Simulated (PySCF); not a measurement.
C2H4N3 (SMILES c1nc[nH+][nH]1), charge +1, singlet, geometry from GFN2-xTB.

The PySCF input:
```python
from pyscf import gto, scf, dft, tdscf

mol = gto.M(
    atom='''
C    -0.71130340   -0.88390006   -0.08233019
N     0.58884627   -1.05191875   -0.20687550
C     1.12692017    0.14143960   -0.06368572
N     0.17870758    1.05847958    0.14965574
N    -0.99672714    0.40283582    0.13773371
H    -1.43773740   -1.67307111   -0.14890561
H     2.18095037    0.34539069   -0.11220252
H     0.26160048    2.05960166    0.29773626
H    -1.89430098    0.85706499    0.27586970
''',
    basis='6-31g',
    charge=1,
    verbose=4,
)

mf = dft.RKS(mol)
mf.xc = 'b3lyp'
mf.kernel()
td = mf.TDDFT()
td.nstates = 5
td.kernel()
td.analyze()
```

Question: Predict the excitation energies found from B3LYP/6-31G, TDDFT (PySCF).

Answer: 5.00, 7.34, 7.39, 7.84, 8.66 eV

Question: Give the nuclear repulsion energy at the level B3LYP/6-31G, TDDFT.

Answer: 176.2183 Eh

Question: Roughly what does it cost on one core?

Answer: roughly 60 core-seconds.
